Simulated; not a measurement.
Species: the thallium ion Tl2+. Configuration: [Xe] 4f14 5d10 6s1 (the NIST ground configuration). Calculated with a radial shooting solver on a logarithmic mesh with Libxc functionals: scalar-relativistic Kohn-Sham, LDA (Slater exchange, VWN5 correlation), spin-unpolarised, spherical densities, finite nucleus; Fermi nuclear charge, rms radius 5.4759 fm.

Normalised radial functions P(r) = r R(r), r in bohr:

```
   r/bohr * 4d, o 5s, + 7s (the largest magnitude, 1.69, reaches the edge; | marks zero, & curves that meet)
0.0008504                             &o
 0.001181                             & o
 0.001626                             & o
 0.002239                             & o
 0.003108                             &  o
  0.00428                             *+ o
 0.005894                             *+  o
 0.008182                             *+  o
  0.01127                             &  o
  0.01552                             +&
  0.02154                            o+*
  0.02967                         o  +|  *
  0.04118                       o    +|     *
  0.05671                        o   +|         *
   0.0781                             &             *
   0.1084                             |+     o        *
   0.1493                             |+     o   *
   0.2056                          * o+
   0.2854         *        o        + |
   0.3931  *                   o     +|
   0.5413        *                    | +      o
   0.7514                   *         |  +                o
    1.035                          *  +                o
    1.425                         +   *      o
    1.978                         +   * o
    2.724                             &+
    3.752                             &      +
    5.208                             &       +
    7.172                             &    +
    9.877                             &+
    13.71                             &
```

4d: eigenvalue -392.97 eV, 1 radial node at r = 0.194 bohr, <r> = 0.440 bohr, 90 % of the charge inside 0.656 bohr. 5s: eigenvalue -149.23 eV, 4 radial nodes at r = 0.0191, 0.0769, 0.199, 0.460 bohr, <r> = 0.876 bohr, 90 % of the charge inside 1.25 bohr. 7s (empty): eigenvalue -8.548 eV, 6 radial nodes at r = 0.0191, 0.0767, 0.197, 0.444, 1.02, 2.65 bohr, <r> = 5.15 bohr, 90 % of the charge inside 7.31 bohr.

Cost: the run behind this took 0.18 s (wall time) on one thread (processor not recorded).
